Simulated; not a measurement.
Results of a calculation; reference values are marked as such.
Excited configurations of the lawrencium ion Lr44+: one electron is placed in a higher orbital outside [Kr] 4d10 4f12. The ground configuration is [Kr] 4d10 4f13. Code: a radial shooting solver on a logarithmic mesh with Libxc functionals. Model: scalar-relativistic Kohn-Sham, BLYP, spin-polarised, spherical densities, point nucleus; open shells are filled with parallel spins first (spin-orbit coupling, left out, can overturn this in heavy ions). Excitation = E - E(ground); binding = E(ion) - E, where the ion is the core of charge +45; n* = 45/sqrt(2 binding) in atomic units. These energies are relativistic, and a one-electron ion of charge +45 with no core already has n* below n in this formula (scalar-relativistic equation, point nucleus: 5s 4.953, 5d 4.986, 5f 4.993, 6s 5.951, 6p 5.971, 6d 5.985, 6f 5.991, 7s 6.950, 7p 6.970, 7d 6.984, 7f 6.990). The quantum defect is therefore taken as that value minus n*, so that it holds no relativistic shift of the bare ion.

\begin{tabular}{lrrrrr}
outer orbital & excitation (eV) & binding (eV) & quantum defect & eigenvalue (eV) & <r> (bohr) \\ \hline
5s & 310.52 & 1946.8 & 1.191 & -1925.2 & 0.4811 \\
5d & 738.30 & 1519.0 & 0.728 & -1500.1 & 0.5504 \\
5f & 928.74 & 1328.5 & 0.439 & -1309.4 & 0.5618 \\
6s & 1049.0 & 1208.3 & 1.176 & -1196.4 & 0.7690 \\
6p & 1162.0 & 1095.3 & 0.955 & -1084.5 & 0.8275 \\
6d & 1265.9 & 991.38 & 0.713 & -980.88 & 0.8722 \\
6f & 1364.6 & 892.67 & 0.436 & -882.13 & 0.9023 \\
7s & 1431.0 & 826.31 & 1.176 & -818.23 & 1.120 \\
7p & 1496.2 & 761.09 & 0.953 & -753.50 & 1.195 \\
7d & 1557.3 & 699.95 & 0.710 & -692.63 & 1.257 \\
7f & 1615.4 & 641.82 & 0.438 & -634.57 & 1.306 \\
\end{tabular}

The Delta-SCF ionisation energy is 2257.3 eV (NIST Atomic Spectra Database: 2100 eV, theoretical). Self-interaction in the functional shifts the binding energies and quantum defects, so they are the method's values and not measured ones. Open shells are spherical and high-spin; term and fine-structure splittings are not resolved. Spin-orbit splitting is averaged out at the scalar-relativistic level.

Cost: 13 timed runs behind this took 0.24 to 0.4 s of wall time each (median 0.28 s), on one thread (processor not recorded).
